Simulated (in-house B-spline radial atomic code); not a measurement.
**Ionising the berkelium ion Bk⁵⁺ with different functionals**

Computed with an all-electron radial atomic-structure program (B-spline basis): four-component Dirac-Coulomb Hamiltonian, Fermi nucleus of rms radius 5.81532 fm, spin-restricted, spherical fractional occupations for the functionals, and exact exchange of hybrids averaged over the configuration. The ionisation energy is the difference of two self-consistent energies, [Rn] 5f6 → [Rn] 5f5, without Breit or QED terms; ε is the level of the shell that loses the electron (mean over j). The electron is taken from both j subshells in proportion to 2j + 1, so the result is a j average, not the step between ground levels.

| method | rung | ΔSCF (eV) | -ε(5f) (eV) |
| --- | --- | --- | --- |
| BHandHLYP | global hybrid | 72.26 | 68.89 |
| PBE0 | global hybrid | 72.85 | 66.67 |
| HSE06 | range-separated hybrid | 72.80 | 66.21 |
| LC-wPBE | range-separated hybrid | 72.91 | 69.32 |

Among the functionals, which spreads more, the ΔSCF values or the orbital energies?

The orbital energies: ΔSCF values span about 0.65 eV and the orbital energies 3.11 eV; here energy differences depend much less on the functional than eigenvalues do.

How do they compare with the NIST value?

NIST lists 70 eV ± 2 (tabulated theory, ground level to ground level). Errors run from +2.16 to +2.81 eV; all lie within about twice that uncertainty, so the table can't rank the methods.

Time and hardware: 4 timed runs behind this took 3 to 10 s of wall time each, on one thread (processor not recorded).
